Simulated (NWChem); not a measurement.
|  | SMILES | formula | geometry optimised at |
|---|---|---|---|
| A | [SiH3][O][Be][Cl] | BeSiH3OCl | PBE0/def2-SVP |
| B | [SiH3][Mg][SH] | MgSiH4S | PBE0/def2-SVP |
| C | Cl[Si@@H](C#C)N | C2H4ClNSi | PBE-D3(BJ)/def2-SVP |
| D | C[SiH2]O | CH6OSi | B3LYP/6-31G* (spherical d) |

Rank by vertical ionisation energy (ΔSCF), lowest first, as NWChem gives it at B3LYP/6-31+G*. Flexible species stand in one conformer each, which need not be the lowest.

B (9.04 eV), C (9.89 eV), D (10.66 eV), A (10.96 eV)
